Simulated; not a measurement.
**Nudged elastic band run: ClH5OSi2**

The input (input.yaml):

```yaml
crystal:
  periodic: [false, false, false]
  atoms:
    - { symbol: Si, position_ang: [0.286752, -0.028249, 0.051925] }
    - { symbol: Cl, position_ang: [0.491862, 0.415949, 2.083759] }
    - { symbol: H, position_ang: [1.634088, 0.033971, -0.57452] }
    - { symbol: H, position_ang: [-0.668239, 0.970672, -0.507679] }
    - { symbol: O, position_ang: [-0.294274, -1.57935, -0.134406] }
    - { symbol: Si, position_ang: [-1.589965, -2.466866, 0.506095] }
    - { symbol: H, position_ang: [-1.279255, -2.881989, 1.907562] }
    - { symbol: H, position_ang: [-2.836408, -1.635283, 0.487174] }
    - { symbol: H, position_ang: [-1.755562, -3.664154, -0.368512] }
basis:
  gaussian: { orbitals: cc-pVDZ }
hamiltonian:
  xc: r2scan
neb:
  order_check: false
  images: 7
  f_tol: 0.03
  max_iterations: 60
  final_atoms:
    - { symbol: Si, position_ang: [0.20923289, -0.2317958, -0.59610119] }
    - { symbol: Cl, position_ang: [1.46340049, 0.93099638, 1.8630938] }
    - { symbol: H, position_ang: [1.60062641, 0.47494914, 0.55900919] }
    - { symbol: H, position_ang: [-1.1099223, 0.55364568, -0.45780963] }
    - { symbol: O, position_ang: [-0.28014632, -1.77457083, -0.15838369] }
    - { symbol: Si, position_ang: [-1.68591022, -2.53283814, 0.43775875] }
    - { symbol: H, position_ang: [-1.40485127, -2.99634933, 1.829236] }
    - { symbol: H, position_ang: [-2.82449808, -1.56060757, 0.42376595] }
    - { symbol: H, position_ang: [-1.9789326, -3.69872851, -0.44917117] }
  initial_path:
    images:
      - { positions_ang: [[0.286752, -0.028249, 0.051925], [0.491862, 0.415949, 2.083759], [1.634088, 0.033971, -0.57452], [-0.668239, 0.970672, -0.507679], [-0.294274, -1.57935, -0.134406], [-1.589965, -2.466866, 0.506095], [-1.279255, -2.881989, 1.907562], [-2.836408, -1.635283, 0.487174], [-1.755562, -3.664154, -0.368512]] }
      - { positions_ang: [[0.21479797, -0.02251614, 0.03442303], [0.68352847, 0.32050828, 2.04824227], [1.6390898, 0.02588427, -0.40351136], [-0.67346661, 1.02174626, -0.51329799], [-0.41700385, -1.53164529, -0.2400268], [-1.6098872, -2.45897881, 0.48329916], [-1.27664248, -2.72716249, 1.88269672], [-2.90058766, -1.76174236, 0.43507352], [-1.67082945, -3.70139272, -0.27550056]] }
      - { positions_ang: [[0.14284394, -0.01678328, 0.01692106], [0.87519495, 0.22506757, 2.01272554], [1.6440916, 0.01779755, -0.23250272], [-0.67869422, 1.07282052, -0.51891698], [-0.5397337, -1.48394058, -0.34564759], [-1.62980939, -2.45109163, 0.46050333], [-1.27402996, -2.57233599, 1.85783145], [-2.96476732, -1.88820171, 0.38297304], [-1.5860969, -3.73863144, -0.18248911]] }
      - { positions_ang: [[0.07088992, -0.01105042, -0.00058091], [1.06686142, 0.12962685, 1.9772088], [1.6490934, 0.00971082, -0.06149408], [-0.68392183, 1.12389478, -0.52453597], [-0.66246355, -1.43623588, -0.45126839], [-1.64973159, -2.44320444, 0.43770749], [-1.27141743, -2.41750948, 1.83296617], [-3.02894699, -2.01466107, 0.33087255], [-1.50136435, -3.77587016, -0.08947767]] }
      - { positions_ang: [[-0.00106411, -0.00531756, -0.01808288], [1.2585279, 0.03418614, 1.94169207], [1.6540952, 0.0016241, 0.10951456], [-0.68914945, 1.17496904, -0.53015496], [-0.7851934, -1.38853117, -0.55688919], [-1.66965378, -2.43531726, 0.41491166], [-1.26880491, -2.26268298, 1.8081009], [-3.09312665, -2.14112042, 0.27877207], [-1.4166318, -3.81310889, 0.00353377]] }
      - { positions_ang: [[0.05151014, -0.06193712, -0.16258746], [1.30974605, 0.2583887, 1.9220425], [1.640728, 0.11995536, 0.22188822], [-0.79434266, 1.0196382, -0.51206863], [-0.65893163, -1.48504109, -0.45726282], [-1.67371789, -2.45969748, 0.42062343], [-1.3028165, -2.44609957, 1.81338467], [-3.02596951, -1.99599221, 0.31502054], [-1.557207, -3.78451379, -0.10964247]] }
      - { positions_ang: [[0.10408439, -0.11855668, -0.30709204], [1.3609642, 0.48259126, 1.90239294], [1.6273608, 0.23828662, 0.33426187], [-0.89953587, 0.86430736, -0.49398229], [-0.53266986, -1.581551, -0.35763644], [-1.677782, -2.4840777, 0.42633521], [-1.33682809, -2.62951616, 1.81866845], [-2.95881236, -1.850864, 0.35126901], [-1.6977822, -3.7559187, -0.2228187]] }
      - { positions_ang: [[0.15665864, -0.17517624, -0.45159662], [1.41218234, 0.70679382, 1.88274337], [1.6139936, 0.35661788, 0.44663553], [-1.00472909, 0.70897652, -0.47589596], [-0.40640809, -1.67806092, -0.25801007], [-1.68184611, -2.50845792, 0.43204698], [-1.37083968, -2.81293274, 1.82395223], [-2.89165522, -1.70573578, 0.38751748], [-1.8383574, -3.72732361, -0.33599494]] }
      - { positions_ang: [[0.20923289, -0.2317958, -0.59610119], [1.46340049, 0.93099638, 1.8630938], [1.60062641, 0.47494914, 0.55900919], [-1.1099223, 0.55364568, -0.45780963], [-0.28014632, -1.77457083, -0.15838369], [-1.68591022, -2.53283814, 0.43775875], [-1.40485127, -2.99634933, 1.829236], [-2.82449808, -1.56060757, 0.42376595], [-1.9789326, -3.69872851, -0.44917117]] }
```

Command:

```bash
$ dft run input.yaml --threads 2 --pin off --max-ram 3072MiB --backend cpu --events-out ev --progress --plain --runs-dir out
```

Output, in part (warnings, iteration lines, the closing report on the highest movable image, with atoms numbered from 0):

```
NEB end point (image 0): max|allowed force component| = 2.533e-2 eV/Å (the criterion of neb.relax_end_points is 1.000e-2)
NEB end point (image 8): max|allowed force component| = 1.811e-2 eV/Å (the criterion of neb.relax_end_points is 1.000e-2)
NEB iter   1: max|band force component| = 5.023e0 eV/Å  barrier→ = 3.3543 eV  barrier← = 0.5062 eV  Δτ_max = 0.2000 Å  (243 SCF iters)
NEB iter   2: max|band force component| = 1.890e0 eV/Å  barrier→ = 2.8991 eV  barrier← = 0.0509 eV  Δτ_max = 0.2000 Å  (207 SCF iters)
NEB iter   3: max|band force component| = 2.622e0 eV/Å  barrier→ = 2.8684 eV  barrier← = 0.0202 eV  Δτ_max = 0.0976 Å  (202 SCF iters)
NEB iter   4: max|band force component| = 1.393e0 eV/Å  barrier→ = 2.8617 eV  barrier← = 0.0135 eV  Δτ_max = 0.1016 Å  (197 SCF iters)
NEB iter   5: max|band force component| = 9.365e-1 eV/Å  barrier→ = 2.8611 eV  barrier← = 0.0129 eV  Δτ_max = 0.2000 Å  (199 SCF iters)
NEB iter   6: max|band force component| = 1.161e0 eV/Å  barrier→ = 2.8604 eV  barrier← = 0.0123 eV  Δτ_max = 0.2000 Å  (198 SCF iters)
NEB iter   7: max|band force component| = 8.491e-1 eV/Å  barrier→ = 2.8591 eV  barrier← = 0.0110 eV  Δτ_max = 0.1980 Å  (203 SCF iters)
NEB iter   8: max|band force component| = 3.442e-1 eV/Å  barrier→ = 2.8578 eV  barrier← = 0.0097 eV  CI = image 7  Δτ_max = 0.0282 Å  (203 SCF iters)
NEB iter   9: max|band force component| = 1.659e-1 eV/Å  barrier→ = 2.8578 eV  barrier← = 0.0096 eV  CI = image 7  Δτ_max = 0.0209 Å  (187 SCF iters)
NEB iter  10: max|band force component| = 7.194e-2 eV/Å  barrier→ = 2.8574 eV  barrier← = 0.0093 eV  CI = image 7  Δτ_max = 0.0277 Å  (184 SCF iters)
NEB iter  11: max|band force component| = 5.393e-2 eV/Å  barrier→ = 2.8573 eV  barrier← = 0.0091 eV  CI = image 7  Δτ_max = 0.0234 Å  (188 SCF iters)
NEB iter  12: max|band force component| = 4.579e-2 eV/Å  barrier→ = 2.8571 eV  barrier← = 0.0090 eV  CI = image 7  Δτ_max = 0.0081 Å  (186 SCF iters)
NEB iter  13: max|band force component| = 3.161e-2 eV/Å  barrier→ = 2.8571 eV  barrier← = 0.0089 eV  CI = image 7  Δτ_max = 0.0068 Å  (168 SCF iters)
NEB iter  14: max|band force component| = 1.483e-2 eV/Å  barrier→ = 2.8570 eV  barrier← = 0.0089 eV  CI = image 7  Δτ_max = 0.0000 Å  (358 SCF iters)
Total energy: -30403.26822998 eV, -1117.2994993764 hartree
Atom 0 at     0.238441    -0.198131    -0.544792 Å, force     0.001107     0.006384    -0.003264 eV/Å
Atom 1 at     1.266364     0.763182     1.838570 Å, force     0.000024     0.000291    -0.000756 eV/Å
Atom 2 at     1.560111     0.376253     0.432738 Å, force    -0.000601     0.000725     0.001972 eV/Å
Atom 3 at    -1.032367     0.641036    -0.424702 Å, force     0.000250    -0.000071     0.000741 eV/Å
Atom 4 at    -0.269423    -1.747596    -0.179331 Å, force     0.003670    -0.007392    -0.000799 eV/Å
Atom 5 at    -1.658336    -2.504238     0.453148 Å, force    -0.004550     0.000192     0.002310 eV/Å
Atom 6 at    -1.356925    -2.942760     1.847377 Å, force     0.000215    -0.000345    -0.000301 eV/Å
Atom 7 at    -2.802763    -1.540037     0.440741 Å, force     0.000150    -0.000023     0.000296 eV/Å
Atom 8 at    -1.956105    -3.683007    -0.412350 Å, force    -0.000266     0.000241    -0.000200 eV/Å
Dipole moment:    -0.325807    -0.210634    -0.312100 e Å
```

The run converged. A vibrational analysis at the climbing image gives one clearly imaginary mode, 210i cm⁻¹: a first-order saddle point. The orbitals stay closed-shell, which can raise the energy where a bond breaks towards radicals; this wasn't checked here.

Final band (atoms are numbered from 1 in the order of the input):

| image | path coordinate (Å) | energy (kJ/mol) | Si1–Cl2 (Å) | Si1–H3 (Å) | Cl2–H3 (Å) |
| --- | --- | --- | --- | --- | --- |
| 0 | 0.00 | 0.0 | 2.09 | 1.49 | 2.92 |
| 1 | 0.28 | 0.3 | 2.09 | 1.49 | 2.91 |
| 2 | 0.56 | 8.6 | 2.09 | 1.48 | 2.73 |
| 3 | 0.84 | 42.0 | 2.13 | 1.47 | 2.47 |
| 4 | 1.13 | 112.3 | 2.23 | 1.46 | 2.20 |
| 5 | 1.41 | 203.8 | 2.41 | 1.48 | 1.96 |
| 6 | 1.69 | 262.9 | 2.59 | 1.57 | 1.73 |
| 7 | 1.97 | 275.7 | 2.77 | 1.74 | 1.49 |
| 8 | 2.32 | 274.8 | 3.00 | 1.94 | 1.39 |

Run time: 6.3 min on 2 threads of Arm Neoverse V1 (shared host), peak memory 0.16 GiB.
